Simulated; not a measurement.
Reaction (formal exchange of groups at the Al–C bond): `[OH][AlH][C]#CS` + `O[CH2][Zn][F]` → `[OH][AlH][Zn][F]` + `OCC#CS`

Program: an electronic-structure code. Geometries: PBE0-D4/def2-TZVP. ΔE: electronic, gas phase. CBS: MP2 limit from def2 TZ/QZ plus the TZ coupled-cluster correction, frozen cores. Scalar relativity is left out up to krypton. One conformer a species, not always the lowest.

```
           species  CCSD(T)/CBS(def2) energy (Eh)
 `[OH][AlH][C]#CS`                     -792.87812
   `O[CH2][Zn][F]`                    -1993.21324
`[OH][AlH][Zn][F]`                    -2196.65987
          `OCC#CS`                     -589.42782
```

Question: Work out ΔE.

Answer: ΔE = (-2196.65987) + (-589.42782) − (-792.87812) − (-1993.21324) = 0.00367 Eh = +0.10 eV.

Largest T1 diagnostic among the species: 0.016.

In def2-TZVPP, CCSD(T) changes the Hartree–Fock value by +0.18 eV (the triples alone add +0.03 eV) and MP2 by +0.26 eV. From r2SCAN to r2SCAN0 (25 % exact exchange), in def2-TZVPP and without D4, ΔE moves by −0.07 eV. Leaving LDA and LC-ωPBE aside and taking each functional with its dispersion term where it has one, the values, not all of them listed here, spread over 0.15 eV, from PBE0-D4 to r2SCAN-D4. LDA lies −0.06 eV from PBE without D4.

Wall times of runs on species here (6 to 9 atoms): LC-wPBE/def2-TZVPP single point (4 runs), 1.5 to 3.6 s each; PBE0-D4/def2-TZVP vibrational analysis (4 runs), 55 s to 2.9 min each. They ran on 2 to 4 threads of Arm Neoverse V1 or Arm Neoverse V2. The hosts were shared, and the program was a development build.
